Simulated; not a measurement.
C₄H₁₄Al₂, singlet, geometry from GFN2-xTB (such geometries of metal compounds can be far from the true shape). Base run: R2SCAN/STO-3G run with an electronic-structure code.

Geometry (Å):
```xyz
20

Al     1.3607    -0.0087     0.0824
Al    -1.3617     0.0079    -0.0843
H      0.0066     1.1878    -0.0077
C      2.1947    -0.0209     1.8837
H      1.9019    -0.9003     2.4698
H      1.9102     0.8538     2.4806
H      3.2899    -0.0257     1.8381
C      2.1242    -0.0033    -1.7479
H      2.7383    -0.8723    -2.0060
H      2.7186     0.8811    -2.0005
H      1.2685    -0.0102    -2.4388
H     -0.0072    -1.1883     0.0012
C     -2.1158     0.0336     1.7497
H     -2.7323    -0.8306     2.0182
H     -2.7044     0.9226     1.9994
H     -1.2558     0.0276     2.4352
C     -2.2021    -0.0087    -1.8825
H     -1.9320    -0.9028    -2.4572
H     -1.8984     0.8506    -2.4921
H     -3.2969     0.0131    -1.8341
```
Charge 0, spin multiplicity 1.
All else is at the program's defaults.
Base energy -637.90122 Eh.

Each row names what was changed in the base input (with any setting that the change needs).

| change | ΔE vs base (µEh) |
|---|---|
| base | 0.0 |
| point_charge = charge:1.0 position_ang:1.5264, 6.547, 0.8305 | 833 |
| final_grid = 14, 28, 59 | -0.8 |
| nuclear_model = gaussian | 171 |
| point_charge = charge:0.5 position_ang:2.083, -3.3108, -5.5292 | -706 |
| final_grid = 10, 20, 41 | -165 |
| lower_state_search = full | 0.0 |
| final_grid = 4, 8, 17 | -3607 |
| fitting.mean_field = def2-universal-JKFIT | -2688 |
| accuracy = high | 3.4 |
| lower_state_search = off | 0.0 |
